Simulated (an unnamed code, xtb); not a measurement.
Final energies of C3H6O (drawn as CCC=O), multiplicity 1 in kcal/mol relative to the start "torsions set: C1-C2-C3-O4 = 0 deg, H5-C1-C2-C3 = -60 deg", each level at its own relaxed geometry (xtb for GFN2-xTB, else the unnamed code in def2-TZVP; correlated levels with the program's default frozen cores; the unnamed code runs restricted). A few starts can't show that the lowest structure is among them.

MP2 started from a stationary point reached with PBE0-D3(BJ)/def2-TZVP, and so inherits that basin.

The structure taken as zero, at frozen-core MP2/def2-TZVP:

```xyz
10

C     -0.8188    -0.8104    -0.2501
C      0.4411     0.0244    -0.3856
C      0.6181     1.0297     0.7164
O     -0.1554     1.1821     1.6387
H     -0.8172    -1.3642     0.6883
H     -1.7052    -0.1767    -0.2520
H     -0.9012    -1.5223    -1.0714
H      1.3440    -0.5975    -0.3982
H      0.4637     0.5796    -1.3308
H      1.5308     1.6552     0.6447
```
Charge 0, spin multiplicity 1.

```csv
start,ends at MP2 as,GFN2-xTB,PBE0-D3(BJ),MP2
flat 2D drawing with 0.05 A of noise,"same bonds (C1); against the zero: another conformation, C–C–C–O torsions 119° against 0°",0.0,1.1,1.0
"torsions set: C1-C2-C3-O4 = 0 deg, H5-C1-C2-C3 = -60 deg",same bonds (Cs),0.0,0.0,0.0
```
